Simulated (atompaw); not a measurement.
**Rh: PAW (atompaw) pseudisation with PBE, scalar-relativistic reference atom.**

* Element: rhodium
* Generator: atompaw 4.2.0.5
* Type: PAW
* Functional: PBE
* Relativity: scalar-relativistic
* Frozen core: [Kr]
* Valence charge: 9
* Reference configuration: 4d8 5s1 5p0
* Partial waves: 5s (bound); 5s channel at 0.1 Ry; 5p (bound, empty); 5p channel at 0.95 Ry; 4d (bound); 4d channel at 0.15 Ry
* Local potential: bessel scheme, radius 2.90 bohr
* Core correction: smooth core density matched at 1.80 bohr
* Augmentation charge: besselshape compensation charge, radius 2.60 bohr; PAW radius 3.00 bohr; waves and projectors: bloechl

**Question.** Does the generator finish with these settings?

**Answer.** No. atompaw 4.2.0.5 stopped with "atompaw: The overlap operator has at least one negative eigenvalue!": the overlap operator built from these waves and projectors is not positive definite.

Cost: the atompaw run behind this lasted 3.7 s of wall time on one thread (processor not recorded).
